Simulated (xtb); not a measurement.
Relaxation of Ga2H2O2 (drawn as [O]1[GaH][O][GaH]1). Method: GFN2-xTB as run in xtb.

```bash
xtb start.xyz --gfn 2 --chrg 0 --uhf 0 --ohess vtight --cycles 600 --iterations 500
```

```xyz
6

O      0.431431    -0.989019    -1.152376
Ga     0.271512     0.914888    -1.043085
O      1.314089     0.660405     0.648172
Ga     0.406991    -1.105257     0.845300
H     -1.275627     1.514358    -0.758358
H     -1.148272    -0.995327     1.460390
```

Output:

```
   -------------------------------------------------
          |                Calculation Setup                |
           -------------------------------------------------

          program call               : xtb start.xyz --gfn 2 --chrg 0 --uhf 0 --ohess vtight --cycles 600 --iterations 500
          coordinate file            : start.xyz


           -------------------------------------------------
          |                 G F N 2 - x T B                 |
           -------------------------------------------------

        Reference                      10.1021/acs.jctc.8b01176
      * Hamiltonian:
        H0-scaling (s, p, d)           1.850000    2.230000    2.230000
        zeta-weighting                 0.500000
      * Dispersion:
        s8                             2.700000
        a1                             0.520000
        a2                             5.000000
        s9                             5.000000
      * Repulsion:
        kExp                           1.500000    1.000000
        rExp                           1.000000
      * Coulomb:
        alpha                          2.000000
        third order                    shell-resolved
        anisotropic                    true
        a3                             3.000000
        a5                             4.000000
        cn-shift                       1.200000
        cn-exp                         4.000000
        max-rad                        5.000000


          ...................................................
          :                      SETUP                      :
          :.................................................:
          :  # basis functions                  30          :
          :  # atomic orbitals                  28          :
          :  # shells                           12          :
          :  # electrons                        20          :
          :  max. iterations                   500          :
          :  Hamiltonian                  GFN2-xTB          :
          :  restarted?                      false          :
          :  GBSA solvation                  false          :
          :  PC potential                    false          :
          :  electronic temp.          300.0000000     K    :
          :  accuracy                    1.0000000          :
          :  -> integral cutoff          0.2500000E+02      :
          :  -> integral neglect         0.1000000E-07      :
          :  -> SCF convergence          0.1000000E-05 Eh   :
          :  -> wf. convergence          0.1000000E-03 e    :
          :  Broyden damping             0.4000000          :
          :  net charge                          0          :
          :  unpaired electrons                  0          :
          ...................................................

 iter      E             dE          RMSdq      gap      omega  full diag
   1    -11.4009757 -0.114010E+02  0.210E+01    2.57       0.0  T
   2    -11.5100728 -0.109097E+00  0.152E+01    0.56       1.0  T
   3    -11.4853375  0.247354E-01  0.467E+00    1.70       1.0  T
   4    -11.5114026 -0.260651E-01  0.196E+00    0.83       1.0  T
   5    -11.5212971 -0.989452E-02  0.814E-01    0.98       1.0  T
   6    -11.5234463 -0.214918E-02  0.516E-01    0.99       1.0  T
   7    -11.5237571 -0.310796E-03  0.428E-01    0.97       1.0  T
   8    -11.5240937 -0.336603E-03  0.509E-02    0.96       1.0  T
   9    -11.5240993 -0.558666E-05  0.319E-02    0.96       1.3  T
  10    -11.5241011 -0.178285E-05  0.505E-03    0.96       8.1  T
  11    -11.5241011 -0.672339E-07  0.208E-03    0.96      19.6  T
  12    -11.5241011 -0.146060E-07  0.101E-03    0.96      40.5  T
  13    -11.5241011 -0.411616E-09  0.143E-04    0.96     286.0  T
  14    -11.5241011 -0.758398E-10  0.370E-05    0.96    1104.7  T

   *** convergence criteria satisfied after 14 iterations ***

         #    Occupation            Energy/Eh            Energy/eV
      -------------------------------------------------------------
         1        2.0000           -0.6400427             -17.4164
       ...           ...                  ...                  ...
         4        2.0000           -0.5538194             -15.0702
         5        2.0000           -0.4573706             -12.4457
         6        2.0000           -0.4543956             -12.3647
         7        2.0000           -0.4516947             -12.2912
         8        2.0000           -0.4382217             -11.9246
         9        2.0000           -0.4297494             -11.6941
        10        2.0000           -0.3974036             -10.8139 (HOMO)
        11                         -0.3619428              -9.8490 (LUMO)
        12                         -0.3332664              -9.0686
        13                         -0.1475884              -4.0161
        14                         -0.1282738              -3.4905
        15                         -0.1245984              -3.3905
[...]

 ---------------------------------------------------------------------------
     #   Z sym  total        # sym  WBO       # sym  WBO       # sym  WBO
 ---------------------------------------------------------------------------
     1   8 O    2.376 --     2 Ga   0.988     4 Ga   0.988     3 O    0.180
                             5 H    0.110     6 H    0.110
     2  31 Ga   2.862 --     1 O    0.988     3 O    0.988     5 H    0.762
                             4 Ga   0.114
     3   8 O    2.377 --     4 Ga   0.988     2 Ga   0.988     1 O    0.180
                             6 H    0.110     5 H    0.110
     4  31 Ga   2.862 --     3 O    0.988     1 O    0.988     6 H    0.762
                             2 Ga   0.114
     5   1 H    0.993 --     2 Ga   0.762     1 O    0.110     3 O    0.110
     6   1 H    0.993 --     4 Ga   0.762     3 O    0.110     1 O    0.110
 ---------------------------------------------------------------------------

Topologies differ in total number of bonds
Writing topology from bond orders to xtbtopo.mol

molecular dipole:
                 x           y           z       tot (Debye)
 q only:       -0.000      -0.000       0.000
   full:        0.000      -0.000       0.001       0.002
molecular quadrupole (traceless):
                xx          xy          yy          xz          yz          zz
 q only:       -1.656      -2.144       1.873      -1.649      -8.962      -0.217
  q+dip:       -1.285      -2.423       1.732      -1.979      -9.461      -0.447
   full:        1.357      -3.529       0.399      -3.487     -10.070      -1.756

           -------------------------------------------------
          |                Geometry Summary                 |
           -------------------------------------------------

      molecular mass/u    :      173.4608235
   center of mass at/Å    :        0.0000985       0.0000437       0.0001210
  moments of inertia/u·Å² :        0.5498887E+02   0.2398611E+03   0.2948499E+03
rotational constants/cm⁻¹ :        0.3065644E+00   0.7028082E-01   0.5717361E-01

 * 7 selected distances

     #   Z          #   Z                                           value/Å
     1   8 O        2  31 Ga                                      1.8238688
     2  31 Ga       3   8 O                                       1.8242240
     1   8 O        4  31 Ga                                      1.8243470
     2  31 Ga       4  31 Ga                                      2.5368438 (max)
Molecule has the following symmetry elements: (i) 3*(C2) 3*(sigma)
It seems to be the D2h point group
     3   8 O        4  31 Ga                                      1.8239811
     2  31 Ga       5   1 H                                       1.5052220
     4  31 Ga       6   1 H                                       1.5049784 (min)

 * 3 distinct bonds (by element types)

   Z      Z             #   av. dist./Å        max./Å        min./Å
   1 H   31 Ga          2     1.5051002     1.5052220     1.5049784
   8 O   31 Ga          4     1.8241052     1.8243470     1.8238688
  31 Ga  31 Ga          1     2.5368438     2.5368438     2.5368438

           -------------------------------------------------
          |               Frequency Printout                |
           -------------------------------------------------
 projected vibrational frequencies (cm⁻¹)
eigval :       -0.00    -0.00    -0.00    -0.00     0.00     0.00
eigval :      167.38   253.25   260.22   263.23   276.08   379.62
eigval :      459.47   461.88   514.10   555.42  1872.77  1879.59
 reduced masses (amu)
   1: 57.56   2: 52.61   3: 50.09   4: 61.75   5: 58.12   6: 34.28   7: 13.49   8: 65.72
   9: 23.12  10:  5.45  11: 14.22  12:  6.68  13: 25.65  14:  7.53  15: 21.03  16: 18.92
  17:  2.07  18:  2.09
 IR intensities (km·mol⁻¹)
   1:  0.00   2:  0.00   3:  0.00   4:  0.00   5:  0.00   6:  0.00   7:  6.59   8:  0.00
   9:  0.00  10:  0.04  11:161.65  12:  7.55  13:213.58  14:  0.02  15:286.42  16:  0.00
  17:785.91  18: 10.18
 Raman intensities (Ä⁴*amu⁻¹)
   1:  0.00   2:  0.00   3:  0.00   4:  0.00   5:  0.00   6:  0.00   7:  0.00   8:  0.00
   9:  0.00  10:  0.00  11:  0.00  12:  0.00  13:  0.00  14:  0.00  15:  0.00  16:  0.00
  17:  0.00  18:  0.00
 output can be read by thermo (or use thermo option).
 writing <g98.out> molden fake output.
 recommended (thermochemical) frequency scaling factor: 1.0
           -------------------------------------------------
          |             Thermodynamic Functions             |
           -------------------------------------------------

d2h symmetry found (for desy threshold:  0.10E+00) used in thermo

          ...................................................
          :                      SETUP                      :
          :.................................................:
          :  # frequencies                          12      :
          :  # imaginary freq.                       0      :
          :  linear?                             false      :
          :  only rotor calc.                    false      :
          :  symmetry                              d2h      :
          :  rotational number                       4      :
          :  scaling factor                  1.0000000      :
          :  rotor cutoff                   50.0000000 cm⁻¹ :
          :  imag. cutoff                  -20.0000000 cm⁻¹ :
          :.................................................:

    mode    ω/cm⁻¹     T·S(HO)/kcal·mol⁻¹    T·S(FR)/kcal·mol⁻¹   T·S(vib)
   ------------------------------------------------------------------------
       1    167.38    -0.73485 ( 99.21%)    -0.69847 (  0.79%)    -0.73456
       2    253.25    -0.50919 ( 99.85%)    -0.57584 (  0.15%)    -0.50929
       3    260.22    -0.49502 ( 99.86%)    -0.56780 (  0.14%)    -0.49512
       4    263.23    -0.48905 ( 99.87%)    -0.56440 (  0.13%)    -0.48915
       5    276.08    -0.46446 ( 99.89%)    -0.55027 (  0.11%)    -0.46455
   ------------------------------------------------------------------------

   temp. (K)  partition function   enthalpy   heat capacity  entropy
                                   cal/mol     cal/K/mol   cal/K/mol   J/K/mol
 298.15  VIB   11.9                 2339.753     15.405     12.763
         ROT  0.377E+05              888.752      2.981     23.919
         INT  0.447E+06             3228.506     18.386     36.682
         TR   0.221E+28             1481.254      4.968     41.341
         TOT                        4709.7597    23.3543    78.0230   326.4482

       T/K    H(0)-H(T)+PV         H(T)/Eh          T*S/Eh         G(T)/Eh
   ------------------------------------------------------------------------
    298.15    0.750548E-02    0.242341E-01    0.370712E-01   -0.128372E-01
   ------------------------------------------------------------------------

         :::::::::::::::::::::::::::::::::::::::::::::::::::::
         ::                  THERMODYNAMIC                  ::
         :::::::::::::::::::::::::::::::::::::::::::::::::::::
         :: total free energy         -11.602576458821 Eh   ::
         ::.................................................::
         :: total energy              -11.589739292771 Eh   ::
         :: zero point energy           0.016728592889 Eh   ::
         :: G(RRHO) w/o ZPVE           -0.029565758939 Eh   ::
         :: G(RRHO) contrib.           -0.012837166050 Eh   ::
         :::::::::::::::::::::::::::::::::::::::::::::::::::::

optimized geometry written to: xtbopt.xyz


           -------------------------------------------------
          | TOTAL ENERGY              -11.589739292771 Eh   |
          | TOTAL ENTHALPY            -11.565505219986 Eh   |
          | TOTAL FREE ENERGY         -11.602576458821 Eh   |
          | GRADIENT NORM               0.000120368190 Eh/α |
          | HOMO-LUMO GAP               3.128355334782 eV   |
           -------------------------------------------------
```

Outcome: the intended bonds are there; minimum. Another start of this set ends 75.1 kcal/mol lower at this level (GaHO + GaHO, closest contact O···H 2.48 Å; Cs). Bonds are judged by distance (1.2 times the sum of covalent radii, 1.32 for bridging hydrogen, 1.5 where pieces are held stiffly; atoms across a flat four-ring of two O, N, S or halogen bridges, and doubly bridged s-block atoms, are not joined).
